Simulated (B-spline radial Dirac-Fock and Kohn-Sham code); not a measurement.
## Core-level shifts of fermium with charge state

Method: relaxed Dirac-Fock hole states (ΔSCF) with Breit and QED corrections and a finite nucleus. Computed with a radial finite-basis atomic code. Each ion is free and in its tabulated ground configuration. The model has no electron correlation.

Reference: Fm, [Rn] 5f12 7s2, with K 141923.3 eV, M2 6789.1 eV, M5 4498.1 eV, O5 143.9 eV, P3 25.91 eV, Kα1 (K-L3) 121052.9 eV, Kβ1 (K-M3) 136504.2 eV, Lα1 (L3-M5) 16372.2 eV. Shifts from it, in eV (a dash: the subshell is empty, belongs to an open shell averaged over j, or its hole state is left out as unreliable):

```
  ion  configuration       K      M2      M5      O5      P3    Kα1    Kβ1    Lα1
  Fm⁺  [Rn] 5f12 7s1    +7.3    +7.3    +7.3    +7.3    +7.1  +0.02  +0.04  +0.02
 Fm²⁺      [Rn] 5f12   +15.7   +15.6   +15.6   +15.6   +15.1  +0.08  +0.13  +0.04
 Fm³⁺      [Rn] 5f11   +33.2   +33.8   +33.8   +32.7   +28.7  -0.32  -0.62  -0.26
 Fm⁴⁺      [Rn] 5f10   +52.3   +53.7   +53.7   +51.1   +43.3  -0.78  -1.45  -0.60
 Fm⁵⁺       [Rn] 5f9   +72.8   +75.1   +75.1   +70.6   +58.7  -1.28  -2.35  -0.96
 Fm⁶⁺       [Rn] 5f8   +94.7   +97.9   +97.9   +91.2   +74.8  -1.83  -3.32  -1.35
 Fm⁷⁺       [Rn] 5f7  +117.8  +122.0  +122.0  +112.7   +91.5  -2.42  -4.35  -1.75
 Fm⁸⁺       [Rn] 5f6  +142.1  +147.4  +147.3  +135.0  +108.8  -3.04  -5.43  -2.17
 Fm⁹⁺       [Rn] 5f5  +167.5  +173.9  +173.8  +158.1  +126.8  -3.71  -6.56  -2.61
Fm¹⁰⁺       [Rn] 5f4  +194.0  +201.6  +201.5  +181.9  +145.2  -4.41  -7.74  -3.06
```

Over this range K (1s) moves by +194.0 eV and Kα1 by -4.4 eV: a line is a difference of two levels that shift in the same direction.
